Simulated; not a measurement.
Consider the ligand exchange at the In–S bond: `C[S][In]([Cl])[Cl]` + `N=C=O` → `O=C=[N][In]([Cl])[Cl]` + CH₃SH.

Isolated molecules relaxed with PBE0-D4/def2-TZVP; ΔE leaves out vibrations. CCSD(T)/CBS is the MP2 limit (def2-TZVPP, def2-QZVPP) plus CCSD(T) − MP2 in def2-TZVPP, frozen cores. This one scheme is used for every species. Functionals use def2-TZVPP. B3LYP here is the variant with VWN-RPA as its local correlation; programs differ in this. HSE06 is defined as in plane-wave codes. def2 core potentials past Kr. For In outer-core shells are correlated without core-valence functions, which leaves a few kJ/mol of doubt a bond. One conformer a species, not always the lowest.

`C[S][In]([Cl])[Cl]`:

Cartesian coordinates in Å:
```
C 0.734 0.107 1.321
S 1.047 -0.965 -0.119
In -0.680 -0.286 -1.559
Cl -2.144 1.365 -0.849
Cl -1.045 -1.147 -3.665
H -0.245 -0.082 1.756
H 1.503 -0.153 2.050
H 0.830 1.160 1.065
```

`N=C=O`:

Cartesian coordinates in Å:
```
N 0.434 -0.068 -0.627
C -0.015 0.085 0.484
O -0.314 0.255 1.593
H -0.105 -0.272 -1.450
```

`O=C=[N][In]([Cl])[Cl]`:

```xyz
6

O     0.938   -0.788    2.664
C     0.306   -0.679    1.693
N    -0.408   -0.620    0.721
In   -0.308    0.341   -1.035
Cl   -2.011    0.049   -2.531
Cl    1.481    1.697   -1.512
```

CH₃SH:

Z-matrix (Å, degrees):
```
C
S 1 1.806
H 1 1.089 2 111.5
H 1 1.089 2 111.5 3 -123.8
H 1 1.090 2 106.2 3 118.1
H 2 1.342 1 97.1 3 61.9
```

```
             level  ΔE (kJ/mol)  difference from CCSD(T)/CBS
       LDA (SPW92)         54.1                         19.8
            PBE-D4         49.8                         15.5
         revPBE-D4         46.7                         12.4
           BLYP-D4         46.1                         11.8
            B97M-V         39.2                          4.9
          B3LYP-D4         42.0                          7.7
        r2SCANh-D4         42.7                          8.4
        r2SCAN0-D4         40.5                          6.2
      CAM-B3LYP-D4         34.5                          0.2
           ωB97X-V         32.4                         -1.9
           ωB97M-V         36.5                          2.2
            B2PLYP         34.6                          0.3
          PBE-QIDH         34.9                          0.6
               PBE         47.2                         12.9
            revPBE         44.0                          9.7
              BLYP         41.3                          7.0
            r2SCAN         43.6                          9.3
              PBE0         41.3                          7.0
             B3LYP         37.7                          3.4
           r2SCANh         42.0                          7.7
           r2SCAN0         39.7                          5.4
             HSE06         41.6                          7.3
             BHLYP         30.2                         -4.1
         CAM-B3LYP         31.7                         -2.6
           LC-ωPBE         29.8                         -4.5
RPA@PBE/def2-TZVPP         28.0                         -6.3
       HF/def2-SVP         19.7                        -14.6
      MP2/def2-SVP         25.6                         -8.7
     CCSD/def2-SVP         24.5                         -9.8
  CCSD(T)/def2-SVP         26.4                         -7.9
     HF/def2-TZVPP         15.4                        -18.9
    MP2/def2-TZVPP         33.4                         -0.9
SCS-MP2/def2-TZVPP         28.0                         -6.3
   CCSD/def2-TZVPP         27.3                         -7.0
CCSD(T)/def2-TZVPP         30.1                         -4.2
    MP2/def2-QZVPP         35.3                          1.0
SCS-MP2/def2-QZVPP         29.8                         -4.5
      HF/CBS(def2)         13.9                        -20.4
     MP2/CBS(def2)         37.6                          3.3
    CCSD/CBS(def2)         31.5                         -2.8
       CCSD(T)/CBS         34.3                            0
```

Largest T1 diagnostic among the species: 0.018.

The D4 term adds +4.3 kJ/mol with B3LYP and +2.4 kJ/mol with PBE0; it sums over pairs of atoms, weighted by their polarisabilities, and B3LYP, whose exchange is more repulsive, gets the larger term. In def2-TZVPP, CCSD(T) changes the Hartree–Fock value by +14.7 kJ/mol (the triples alone add +2.8 kJ/mol) and MP2 changes it by +18.0 kJ/mol.

CCSD(T)/CBS has its own doubt, a few kJ/mol and more with outer-core shells, so smaller differences from it don't rank the levels.

Wall-clock times of runs on species here (4 to 8 atoms): BLYP-D4/def2-TZVPP single point (4 runs), 0.3 to 2.6 s each; PBE0-D4/def2-TZVPP single point (4 runs), 0.35 to 4.4 s each; B3LYP-D4/def2-TZVPP single point (4 runs), 0.5 to 6.5 s each; wB97X-V/def2-TZVPP single point (4 runs), 0.9 to 10 s each; CCSD(T)/def2-QZVPP single point (2 runs), 14 to 28 s each; CCSD(T)/def2-TZVPP single point (4 runs), 1.4 s to 3.8 min each. They ran on 2 to 4 threads of Arm Neoverse V2 or Intel Xeon 6975P-C (where recorded). Some hosts were shared with other jobs. The program was a development build.
